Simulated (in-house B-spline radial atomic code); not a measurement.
Ionisation energies along the 38-electron series, configuration [Kr] 4d2, as differences of self-consistent energies. Dirac energy differences include first-order Breit, QED and recoil terms. NIST's values go from ground level to ground level; the uncertainty of those that are theory runs from under 0.1 % in few-electron ions to several per cent in heavy many-electron ones. Computed with a B-spline radial code for spherical atoms: Dirac-Hartree-Fock, average of the configuration, finite nuclei.

For ions that NIST doesn't list, the configuration is carried over from the isoelectronic series.

```tsv
ion	configuration after	ionisation energy (eV)	IE/(q+1)² (eV)	Breit and QED recoil part (eV)	tabulated value (eV)	computed minus tabulated (eV)
Sg68+	[Kr] 4d1	4864.8	1.0218	-4.0916	4940	-75
Bh69+	[Kr] 4d1	4998.2	1.02	-4.264	5080	-82
Hs70+	[Kr] 4d1	5133.4	1.0183	-4.4412	5220	-87
Mt71+	[Kr] 4d1	5270.5	1.0167	-4.6234	5360	-89
Ds72+	[Kr] 4d1	5409.5	1.0151	-4.8105	5500	-91
Rg73+	[Kr] 4d1	5550.3	1.0136	-5.0024	-	-
Cn74+	[Kr] 4d1	5692.9	1.0121	-5.1992	-	-
Fl76+	[Kr] 4d1	5983.8	1.0092	-5.6074	-	-
Mc77+	[Kr] 4d1	6132.0	1.0079	-5.8188	-	-
Lv78+	[Kr] 4d1	6282.1	1.0066	-6.0351	-	-
Ts79+	[Kr] 4d1	6434.1	1.0053	-6.2563	-	-
Og80+	[Kr] 4d1	6588.0	1.0041	-6.4825	-	-
```

Where a p, d or f electron is removed, the computed value is a mean over both j, so it misses the tabulated one by a part of the spin-orbit splitting; averaging over terms and missing correlation add to the gap, relatively most at low charge.

Time and hardware: 24 timed runs behind this took 0.44 to 1.3 s of wall time each (median 0.68 s), on one thread (processor not recorded).
